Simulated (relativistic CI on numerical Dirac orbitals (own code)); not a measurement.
# Level scheme of Fl CXIII

Computed by Dirac-Coulomb-Breit CI, KLI orbitals optimised for each configuration, model QED, unscaled Slater integrals (own radial code, finite nucleus).

Configuration list: 1s², 1s2s, 1s2p, 1s3s, 1s3p, 1s3d, 1s4s, 1s4p, 1s4d, 1s4f, 1s5s, 1s5p, 1s5d, 1s5f, 1s5g, 1s6s, 1s6p, 1s6d, 2s². Levels of other configurations are missing.

```csv
No.,Configuration,Term,J,E (Ry),%,Lifetime (s),jj configuration (%)
1,1s²,¹S,0,0.0,100,,closed (100)
2,1s2p,³P°,1,11919.7,67,1.37e-17,1s 2p1/2 (100)
3,1s2s,³S,1,11923.4,100,6.47e-16,1s 2s (100)
4,1s2p,³P°,0,11943.0,100,,1s 2p1/2 (100)
5,1s2s,¹S,0,11961.3,100,,1s 2s (100)
6,1s2p,³P°,2,12912.8,100,3.98e-16,1s 2p3/2 (100)
7,1s2p,¹P°,1,12918.4,67,9.35e-18,1s 2p3/2 (100)
8,1s3p,³P°,1,14450.7,67,4.91e-17,1s 3p1/2 (100)
9,1s3s,³S,1,14452.7,100,2.53e-16,1s 3s (100)
10,1s3p,³P°,0,14456.3,100,1.42e-16,1s 3p1/2 (100)
11,1s3s,¹S,0,14462.5,100,3.06e-16,1s 3s (100)
12,1s3p,³P°,2,14746.5,100,4.37e-16,1s 3p3/2 (100)
13,1s3d,³D,2,14746.6,60,7.05e-17,1s 3d3/2 (100)
14,1s3d,³D,1,14747.7,100,7.45e-17,1s 3d3/2 (100)
15,1s3p,¹P°,1,14748.4,67,2.92e-17,1s 3p3/2 (100)
16,1s3d,³D,3,14807.6,100,9.51e-17,1s 3d5/2 (100)
17,1s3d,¹D,2,14808.2,60,8.95e-17,1s 3d5/2 (100)
18,1s4p,³P°,1,15287.7,67,1.18e-16,1s 4p1/2 (100)
19,1s4s,³S,1,15288.6,100,4.31e-16,1s 4s (100)
20,1s4p,³P°,0,15289.8,100,2.59e-16,1s 4p1/2 (100)
21,1s4s,¹S,0,15292.4,100,4.94e-16,1s 4s (100)
22,1s4p,³P°,2,15409.5,100,7.06e-16,1s 4p3/2 (100)
23,1s4d,³D,2,15409.5,60,1.57e-16,1s 4d3/2 (100)
24,1s4d,³D,1,15410.0,100,1.68e-16,1s 4d3/2 (100)
25,1s4p,¹P°,1,15410.3,67,6.71e-17,1s 4p3/2 (100)
26,1s4f,³F°,3,15435.6,57,3.90e-16,1s 4f5/2 (100)
27,1s4d,³D,3,15435.7,100,2.18e-16,1s 4d5/2 (100)
28,1s4f,³F°,2,15435.8,100,3.90e-16,1s 4f5/2 (100)
29,1s4d,¹D,2,15435.9,60,2.01e-16,1s 4d5/2 (100)
30,1s4f,³F°,4,15447.6,100,4.25e-16,1s 4f7/2 (100)
31,1s4f,¹F°,3,15447.7,57,4.25e-16,1s 4f7/2 (100)
32,1s5p,³P°,1,15656.0,67,2.34e-16,1s 5p1/2 (100)
33,1s5s,³S,1,15656.4,100,7.47e-16,1s 5s (100)
34,1s5p,³P°,0,15657.0,100,4.60e-16,1s 5p1/2 (100)
35,1s5s,¹S,0,15658.3,100,8.35e-16,1s 5s (100)
36,1s5p,³P°,2,15716.9,100,1.16e-15,1s 5p3/2 (100)
37,1s5d,³D,2,15716.9,60,2.99e-16,1s 5d3/2 (100)
38,1s5d,³D,1,15717.2,100,3.20e-16,1s 5d3/2 (100)
39,1s5p,¹P°,1,15717.3,67,1.30e-16,1s 5p3/2 (100)
40,1s5f,³F°,3,15730.3,57,7.35e-16,1s 5f5/2 (100)
41,1s5d,³D,3,15730.3,100,4.16e-16,1s 5d5/2 (100)
42,1s5f,³F°,2,15730.4,100,7.35e-16,1s 5f5/2 (100)
43,1s5d,¹D,2,15730.5,60,3.80e-16,1s 5d5/2 (100)
44,1s5g,³G,4,15736.5,55,1.34e-15,1s 5g7/2 (100)
45,1s5f,³F°,4,15736.5,100,8.05e-16,1s 5f7/2 (100)
```

Energies count from the lowest computed level; ° marks odd parity; lifetimes are radiative, by E1, M1, E2, M2 decay to levels of this space only; some are left blank where a channel outside the calculation adds to the decay or the decay crosses a small, uncertain gap. Filled j subshells are mostly left out of the jj labels.

The mean weight of the leading LS term, summed over parents, in these 45 levels is 85 %, and that of the leading jj configuration (from the same eigenvectors) 100 %, so jj coupling describes them better and the LS labels are nominal.

At this charge energies of transitions that change n are usually good to better than 1 %, and those within a shell (Δn = 0) to a few per cent.

LS names give the leading component of a level, which can be under half, so a name can repeat, a term be missing and a line seem to break the LS rules.

Run time: a run of the calculation behind this took 5.8 s of wall time on one thread (processor not recorded).
